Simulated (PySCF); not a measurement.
Compound: C6H10NO (doublet state).
Geometry (GFN2-xTB, Å), atoms numbered from 1 in this order:
```xyz
18
C6H10NO angstrom
C      0.3836   -1.6092   -0.6107
N     -0.1309   -0.5857    0.0865
C     -1.5557   -0.6095    0.3799
C     -2.3635   -0.0177   -0.7711
C      0.5530    0.5701    0.4604
O     -0.0802    1.5359    0.8795
C      2.0147    0.5364    0.3775
C      2.7327    1.6553    0.4366
H     -0.2293   -2.4694   -0.7931
H      1.3755   -1.5648   -1.0077
H     -1.8530   -1.6437    0.5661
H     -1.7162   -0.0123    1.2800
H     -2.1705   -0.5611   -1.6940
H     -3.4245   -0.0735   -0.5435
H     -2.0889    1.0245   -0.9100
H      2.4950   -0.4288    0.3221
H      2.2408    2.6111    0.5002
H      3.8087    1.6488    0.4230
```

The hyperfine couplings belong to this conformer and change with its torsions.

The species is `[CH2]N(CC)C(=O)C=C` [radical].

Level of theory: UKS B3LYP, pcH-1 on C H N O, non-relativistic, mean-field spin-orbit, GIAO in PySCF. One conformer (not necessarily the lowest) at the GFN2-xTB geometry, without solvent, vibrations or thermal averaging. The geometry wasn't refined by DFT: couplings that depend on bond lengths, twists or pyramidal angles can differ widely from those at the functional's own minimum. The frame is twisted about the C5–C7 bond at this geometry (dihedral O6–C5–C7–C8 = -17°); couplings at other torsion angles weren't computed. Stability of the SCF solution: not tested.

**Question.** Where do the isotropic ENDOR lines of C1, C7, C8, C3, C4, N2, H9, H10, H18 and H17 fall at 3349.9 mT, to first order?

**Answer.** ν± = |νn ± a/2|, one line for each electron-spin manifold; νn = |g_N| × 7.62259 MHz/T × B.

```json
{"nuclei": "C1", "isotope": "13C", "g_N": "1.4048", "νn (MHz)": "35.87", "a_iso (MHz)": "62.66", "lower line (MHz)": "4.54", "upper line (MHz)": "67.20"}
{"nuclei": "C7", "isotope": "13C", "g_N": "1.4048", "νn (MHz)": "35.87", "a_iso (MHz)": "-6.09", "lower line (MHz)": "32.82", "upper line (MHz)": "38.92"}
{"nuclei": "C8", "isotope": "13C", "g_N": "1.4048", "νn (MHz)": "35.87", "a_iso (MHz)": "3.10", "lower line (MHz)": "34.32", "upper line (MHz)": "37.42"}
{"nuclei": "C3", "isotope": "13C", "g_N": "1.4048", "νn (MHz)": "35.87", "a_iso (MHz)": "-1.96", "lower line (MHz)": "34.89", "upper line (MHz)": "36.85"}
{"nuclei": "C4", "isotope": "13C", "g_N": "1.4048", "νn (MHz)": "35.87", "a_iso (MHz)": "-1.19", "lower line (MHz)": "35.28", "upper line (MHz)": "36.46"}
{"nuclei": "N2", "isotope": "14N", "g_N": "0.4038", "νn (MHz)": "10.31", "a_iso (MHz)": "-1.98", "lower line (MHz)": "9.32", "upper line (MHz)": "11.30"}
{"nuclei": "H9", "isotope": "1H", "g_N": "5.5857", "νn (MHz)": "142.63", "a_iso (MHz)": "-52.13", "lower line (MHz)": "116.56", "upper line (MHz)": "168.70"}
{"nuclei": "H10", "isotope": "1H", "g_N": "5.5857", "νn (MHz)": "142.63", "a_iso (MHz)": "-50.46", "lower line (MHz)": "117.40", "upper line (MHz)": "167.86"}
{"nuclei": "H18", "isotope": "1H", "g_N": "5.5857", "νn (MHz)": "142.63", "a_iso (MHz)": "-2.74", "lower line (MHz)": "141.26", "upper line (MHz)": "144.00"}
{"nuclei": "H17", "isotope": "1H", "g_N": "5.5857", "νn (MHz)": "142.63", "a_iso (MHz)": "-2.73", "lower line (MHz)": "141.27", "upper line (MHz)": "143.99"}
```

The rows for 13C, of low natural abundance, apply to labelled samples.

**Question.** Which pairs are centred on the nuclear Larmor frequency, and which on half the coupling?

**Answer.** Centred on νn, since |a| < 2νn: C1, C7, C8, C3, C4, N2, H9, H10, H18 and H17. No pair has |a| > 2νn.

Couplings of abundant isotopes left out: H11/H12 (1.0 MHz).

H9 and H10 aren't averaged: C1 is flat or nearly so (angle sum 360°), and its turn about the short C1–N2 bond (1.34 Å) is taken as slow.

Hardware: one thread, Arm Neoverse V2 (aarch64), shared host with 96 logical CPUs at a one-minute load of 63. Cost: 1.7 min of wall time (with the writing of density and orbital grids), 0.97 GiB resident at most.
